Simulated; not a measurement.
Q: The rutherfordium ion Rf12+ is in [Hg] 5f9 6p3. Calculated with a radial shooting solver on a logarithmic mesh with Libxc functionals: scalar-relativistic Kohn-Sham, r2SCAN, spin-polarised, spherical densities, finite nucleus; meta-GGA in the generalised Kohn-Sham scheme; Fermi nuclear charge, rms radius of each element as measured or else 0.836 A^(1/3) + 0.57 fm. Open shells are filled with parallel spins first. One electron is removed from 5f, 5d, 6p, 6s in turn, with full relaxation. Which removal costs least, and what does each cost?

A: 6p 226.00 eV; 5f 230.53 eV; 6s 275.02 eV; 5d 395.55 eV. The 6p electron leaves first.

Time and hardware: 5 timed runs behind this needed 0.36 to 0.37 s of wall time each (median 0.37 s), on one thread (processor not recorded).
